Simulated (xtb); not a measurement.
xtb input (GFN2-xTB):

```bash
xtb mol.xyz --gfn 2 --ohess tight --chrg 1 --uhf 1
```
mol.xyz:
```
5

Ge     0.00214333     0.00511390     0.03081371
H     -0.61658241    -0.87384231    -1.05368874
H      0.54890996    -0.83568686     1.06363915
H     -1.02343458     0.88024270     0.59540532
H      1.07242233     0.83807518    -0.56786954
```

Output:

```
-----------------------------------------------------------
     |                   =====================                   |
     |                           x T B                           |
     |                   =====================                   |
     |                         S. Grimme                         |
     |          Mulliken Center for Theoretical Chemistry        |
     |                    University of Bonn                     |
      -----------------------------------------------------------

   xtb is free software: you can redistribute it and/or modify it under
   the terms of the GNU Lesser General Public License as published by
   the Free Software Foundation, either version 3 of the License, or
   (at your option) any later version.

   xtb is distributed in the hope that it will be useful,
   but WITHOUT ANY WARRANTY; without even the implied warranty of
   MERCHANTABILITY or FITNESS FOR A PARTICULAR PURPOSE.  See the
   GNU Lesser General Public License for more details.

   Cite this work as:
   * C. Bannwarth, E. Caldeweyher, S. Ehlert, A. Hansen, P. Pracht,
     J. Seibert, S. Spicher, S. Grimme, WIREs Comput. Mol. Sci., 2020, 11,
     e01493. DOI: 10.1002/wcms.1493

   for GFN2-xTB:
   * C. Bannwarth, S. Ehlert and S. Grimme., J. Chem. Theory Comput., 2019,
     15, 1652-1671. DOI: 10.1021/acs.jctc.8b01176
   for GFN1-xTB:
   * S. Grimme, C. Bannwarth, P. Shushkov, J. Chem. Theory Comput., 2017,
     13, 1989-2009. DOI: 10.1021/acs.jctc.7b00118
   for GFN0-xTB:
   * P. Pracht, E. Caldeweyher, S. Ehlert, S. Grimme, ChemRxiv, 2019, preprint.
     DOI: 10.26434/chemrxiv.8326202.v1
   for GFN-FF:
   * S. Spicher and S. Grimme, Angew. Chem. Int. Ed., 2020, 59, 15665-15673.
     DOI: 10.1002/anie.202004239

   for ALPB and GBSA implicit solvation:
   * S. Ehlert, M. Stahn, S. Spicher, S. Grimme, J. Chem. Theory Comput.,
     2021, 17, 4250-4261. DOI: 10.1021/acs.jctc.1c00471

   for ddCOSMO and CPCM-X implicit solvation:
   * M. Stahn, S. Ehlert, S. Grimme, J. Phys. Chem. A,
     2023, XX, XXXX-XXXX. DOI: 10.1021/acs.jpca.3c04382

   for DFT-D4:
   * E. Caldeweyher, C. Bannwarth and S. Grimme, J. Chem. Phys., 2017,
     147, 034112. DOI: 10.1063/1.4993215
   * E. Caldeweyher, S. Ehlert, A. Hansen, H. Neugebauer, S. Spicher,
     C. Bannwarth and S. Grimme, J. Chem. Phys., 2019, 150, 154122.
     DOI: 10.1063/1.5090222
   * E. Caldeweyher, J.-M. Mewes, S. Ehlert and S. Grimme, Phys. Chem. Chem. Phys.
     2020, 22, 8499-8512. DOI: 10.1039/D0CP00502A

   for sTDA-xTB:
   * S. Grimme and C. Bannwarth, J. Chem. Phys., 2016, 145, 054103.
     DOI: 10.1063/1.4959605

   in the mass-spec context:
   * V. Asgeirsson, C. Bauer and S. Grimme, Chem. Sci., 2017, 8, 4879.
[...]
molecular quadrupole (traceless):
                xx          xy          yy          xz          yz          zz
 q only:       -1.618       0.056       0.913      -0.729       0.016       0.705
  q+dip:       -2.077       0.072       1.172      -0.935       0.020       0.905
   full:       -0.180       0.006       0.101      -0.081       0.002       0.079

           -------------------------------------------------
          |                Geometry Summary                 |
           -------------------------------------------------

      molecular mass/u    :       76.6593132
   center of mass at/Å    :       -0.0034170       0.0028698       0.0136197
  moments of inertia/u·Å² :        0.5516323E+01   0.5517196E+01   0.7924577E+01
rotational constants/cm⁻¹ :        0.3055955E+01   0.3055471E+01   0.2127259E+01

 * 4 selected distances

     #   Z          #   Z                                           value/Å
     1  32 Ge       2   1 H                                       1.5332096
     1  32 Ge       3   1 H                                       1.5335144 (max)
     1  32 Ge       4   1 H                                       1.5331795 (min)
     1  32 Ge       5   1 H                                       1.5334056

 * 1 distinct bonds (by element types)

   Z      Z             #   av. dist./Å        max./Å        min./Å
   1 H   32 Ge          4     1.5333273     1.5335144     1.5331795

           -------------------------------------------------
          |               Frequency Printout                |
           -------------------------------------------------
 projected vibrational frequencies (cm⁻¹)
eigval :       -0.00    -0.00     0.00     0.00     0.00     0.00
eigval :      373.12   373.88   608.62   625.76   922.29  1712.92
eigval :     1745.48  1805.53  1807.16
 reduced masses (amu)
   1: 33.97   2: 68.24   3: 67.67   4:  7.54   5: 30.39   6:  1.80   7:  3.60   8:  3.60
   9:  4.27  10:  1.01  11:  1.01  12:  1.51  13:  1.01  14:  2.19  15:  2.19
 IR intensities (km·mol⁻¹)
   1:  6.20   2: 12.61   3: 12.49   4:  1.23   5:  5.47   6:  0.15   7: 69.46   8: 69.25
   9:  6.53  10:  0.00  11:  0.00  12:  1.78  13:  0.00  14:  5.44  15:  5.42
 Raman intensities (Ä⁴*amu⁻¹)
   1:  0.00   2:  0.00   3:  0.00   4:  0.00   5:  0.00   6:  0.00   7:  0.00   8:  0.00
   9:  0.00  10:  0.00  11:  0.00  12:  0.00  13:  0.00  14:  0.00  15:  0.00
 output can be read by thermo (or use thermo option).
 writing <g98.out> molden fake output.
 recommended (thermochemical) frequency scaling factor: 1.0
           -------------------------------------------------
          |             Thermodynamic Functions             |
           -------------------------------------------------

d2d symmetry found (for desy threshold:  0.10E+00) used in thermo

          ...................................................
          :                      SETUP                      :
          :.................................................:
          :  # frequencies                           9      :
          :  # imaginary freq.                       0      :
          :  linear?                             false      :
          :  only rotor calc.                    false      :
          :  symmetry                              d2d      :
          :  rotational number                       4      :
          :  scaling factor                  1.0000000      :
          :  rotor cutoff                   50.0000000 cm⁻¹ :
          :  imag. cutoff                  -20.0000000 cm⁻¹ :
          :.................................................:
Note: The following floating-point exceptions are signalling: IEEE_DENORMAL
normal termination of xtb

    mode    ω/cm⁻¹     T·S(HO)/kcal·mol⁻¹    T·S(FR)/kcal·mol⁻¹   T·S(vib)
   ------------------------------------------------------------------------
   ------------------------------------------------------------------------

   temp. (K)  partition function   enthalpy   heat capacity  entropy
                                   cal/mol     cal/K/mol   cal/K/mol   J/K/mol
 298.15  VIB   1.61                  646.207      5.630      3.117
         ROT   297.                  888.752      2.981     14.293
         INT   478.                 1534.959      8.611     17.410
         TR   0.649E+27             1481.254      4.968     38.908
         TOT                        3016.2132    13.5788    56.3178   235.6335

       T/K    H(0)-H(T)+PV         H(T)/Eh          T*S/Eh         G(T)/Eh
   ------------------------------------------------------------------------
    298.15    0.480664E-02    0.275308E-01    0.267584E-01    0.772454E-03
   ------------------------------------------------------------------------

         :::::::::::::::::::::::::::::::::::::::::::::::::::::
         ::                  THERMODYNAMIC                  ::
         :::::::::::::::::::::::::::::::::::::::::::::::::::::
         :: total free energy          -3.388653887384 Eh   ::
         ::.................................................::
         :: total energy               -3.389426340895 Eh   ::
         :: zero point energy           0.022724198027 Eh   ::
         :: G(RRHO) w/o ZPVE           -0.021951744515 Eh   ::
         :: G(RRHO) contrib.            0.000772453512 Eh   ::
         :::::::::::::::::::::::::::::::::::::::::::::::::::::

optimized geometry written to: xtbopt.xyz

           -------------------------------------------------
          | TOTAL ENERGY               -3.389426340895 Eh   |
          | TOTAL ENTHALPY             -3.361895501256 Eh   |
          | TOTAL FREE ENERGY          -3.388653887384 Eh   |
          | GRADIENT NORM               0.000077819837 Eh/α |
          | HOMO-LUMO GAP               5.324512089585 eV   |
           -------------------------------------------------

------------------------------------------------------------------------
------------------------------------------------------------------------
 total:
 SCF:
 ANC optimizer:
 analytical hessian:
```
